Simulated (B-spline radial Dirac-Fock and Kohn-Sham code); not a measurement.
Internal conversion coefficients of Mt at 50 keV

Z = 109 (meitnerium), transition energy 50 keV. The computed values come from a B-spline atomic structure program: a Dirac-Hartree-Slater potential of the neutral atom with a Latter tail (no hole, which puts coefficients of high multipoles low close above an edge), finite nucleus with surface currents. The K shell is not open to conversion at this energy. Subshells that would emit electrons below 1 keV are left out.

```csv
subshell,electron energy (keV),E1,E4,E5,M2,M3
L1,14.13,0.162,2330,10900,3890,38800
L2,15.04,0.330,238000,1.58e+06,230,1560
L3,24.42,0.320,191000,1.90e+06,1710,249000
M1,40.43,0.0461,5100,71900,1210,21700
M2,40.89,0.0655,233000,4.12e+06,100,1490
M3,43.15,0.0701,99700,1.52e+06,547,92500
M4,43.87,0.0172,167000,1.15e+07,12.3,1280
M5,44.27,0.0186,167000,9.16e+06,0.276,2120
N1,47.30,0.0137,2260,39400,365,7330
N2,47.52,0.0182,86700,1.81e+06,32.2,552
N3,48.16,0.0196,33800,567000,166,29100
N4,48.52,0.00520,62000,4.61e+06,4.36,477
N5,48.62,0.00563,62000,3.62e+06,0.0950,765
N6,49.09,0.000264,139,121000,0.00312,3.33
N7,49.12,0.000303,533,171000,0.00119,0.0727
total,,1.11,1.43e+06,4.41e+07,8470,460000
```

Q: For a pure E5 transition, what fraction of decays emits a photon?

A: 1/(1 + α) = 2.27e-08 with the total α = 4.41e+07; the total includes the outer subshells that are not listed.
